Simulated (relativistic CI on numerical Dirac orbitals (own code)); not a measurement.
**Calculated levels, Th XI**

Method of calculation: Dirac-Coulomb-Breit CI, orbitals from a KLI potential per configuration, model QED (radiative potential, 1s self-energy scaled to tabulated hydrogen-like ionisation energies), unscaled Slater integrals (own radial code, finite nucleus).

Configurations in the expansion (outside the closed core [Xe] 4f14): 5d10.6s2, 5d10.6s.6p, 5d10.6s.6d, 5d10.6s.5f, 5d10.6s.6f, 5d9.6s2.5f, 5d10.6p.6d, 5d10.6s.6g, 5d10.6s.7s, 5d10.5f.6d, 5d9.6s2.6p, 5d10.6s.7p, 5d9.6s2.5g, 5d10.5g.6p, 5d10.6s.5g, 5d10.6s.7d, 5d10.5f.5g, 5d10.6s.8s, 5d10.6p.6g, 5d10.6s.8p, 5d10.6p2, 5d9.5f.6p2, 5d10.5f2, 5d9.5f3, 5d10.5f.6p, 5d9.5f2.6p, 5d10.6d2, 5d9.5f.6d2, 5d10.6f2, 5d9.5f.6f2, 5d10.5g2, 5d9.5f.5g2. Double excitations out of closed p, d and f shells are left out; levels of such configurations are missing from the list, as are those of other unlisted configurations, and high levels can miss mixing partners. Some configurations lack a partner that the ground configuration has and come out too high, among them 5d9.6s2.6p, 5d9.6s2.5g.

| No. | Configuration | Term | J | E (cm⁻¹) | % | Lifetime (s) |
| --- | --- | --- | --- | --- | --- | --- |
| 1 | 5d10.6s2 | 1S | 0 | 0 | 99 |  |
| 2 | 5d10.6s.6p | 3P° | 0 | 128007 | 99 |  |
| 3 | 5d10.6s.6p | 3P° | 1 | 138494 | 80 | 1.16e-09 |
| 4 | 5d10.6s.6p | 3P° | 2 | 220701 | 99 | 1.48e-04 |
| 5 | 5d10.6s.6p | 1P° | 1 | 246365 | 78 | 4.46e-11 |
| 6 | 5d10.6s.5f | 3F° | 2 | 291088 | 99 | 1.17e-04 |
| 7 | 5d10.6s.5f | 3F° | 3 | 292833 | 95 | 1.76e-04 |
| 8 | 5d10.6s.5f | 3F° | 4 | 296446 | 99 | 3.78e-03 |
| 9 | 5d10.6s.5f | 1F° | 3 | 306925 | 95 | 9.34e-04 |
| 10 | 5d10.6p2 | 3P | 0 | 324933 | 75 | 6.55e-11 |
| 11 | 5d10.6p2 | 3P | 1 | 402313 | 100 | 3.32e-11 |
| 12 | 5d10.6p2 | 1D | 2 | 402432 | 61 | 7.17e-11 |
| 13 | 5d10.5f.6p | 3G | 3 | 456952 | 71 | 2.26e-10 |
| 14 | 5d10.5f.6p | 3F | 2 | 460114 | 32 | 5.12e-11 |
| 15 | 5d10.5f.6p | 3D | 3 | 466311 | 43 | 1.57e-10 |
| 16 | 5d10.5f.6p | 3G | 4 | 469025 | 45 | 2.09e-10 |
| 17 | 5d10.6s.6d | 3D | 1 | 469893 | 99 | 1.50e-11 |
| 18 | 5d10.6s.6d | 3D | 2 | 476311 | 47 | 2.05e-11 |
| 19 | 5d10.6p2 | 3P | 2 | 481767 | 35 | 3.22e-11 |
| 20 | 5d10.6s.6d | 3D | 3 | 486614 | 90 | 2.27e-11 |
| 21 | 5d10.6s.6d | 1D | 2 | 516089 | 38 | 1.49e-11 |
| 22 | 5d10.6p2 | 1S | 0 | 517778 | 72 | 2.49e-11 |
| 23 | 5d10.5f.6p | 1F | 3 | 544712 | 37 | 5.81e-11 |
| 24 | 5d10.5f.6p | 3F | 4 | 549282 | 52 | 5.72e-11 |
| 25 | 5d10.5f.6p | 3G | 5 | 553948 | 99 | 6.31e-11 |
| 26 | 5d10.5f.6p | 3D | 2 | 555413 | 62 | 3.82e-11 |
| 27 | 5d10.5f.6p | 3D | 3 | 556712 | 54 | 4.55e-11 |
| 28 | 5d10.5f.6p | 1G | 4 | 559846 | 69 | 6.92e-11 |
| 29 | 5d10.5f.6p | 3D | 1 | 560286 | 99 | 3.83e-11 |
| 30 | 5d10.5f.6p | 1D | 2 | 577369 | 60 | 2.45e-11 |

Energies count from the lowest computed level; ° marks odd parity; lifetimes are radiative, by E1, M1, E2, M2, E3 decay to levels of this space only; some are left blank where a channel outside the calculation adds to the decay or the decay crosses a small, uncertain gap.

The mean weight of the leading LS term, summed over parents, in these 30 levels is 73 %, and that of the leading jj configuration (from the same eigenvectors) 85 %, so jj coupling describes them better and the LS labels are nominal.

At this charge transitions that keep the count of f electrons are usually good to a few per cent. Levels and lines within the n = 5 or 6 shells can be off by up to 10 % or somewhat more, and those that change n by about 2 %, since core polarisation is missing. Levels that differ in their count of f electrons can be misplaced by several ten thousand cm⁻¹, since the correlation energy of f electrons is missing or only estimated; rates across such gaps can be off by orders of magnitude.

LS names give the leading component of a level, which can be under half, so a name can repeat, a term be missing and a line seem to break the LS rules.

Cost: the run behind this took 11 s of wall time on one thread of Arm Neoverse V2. The host was shared, so the time is rough.
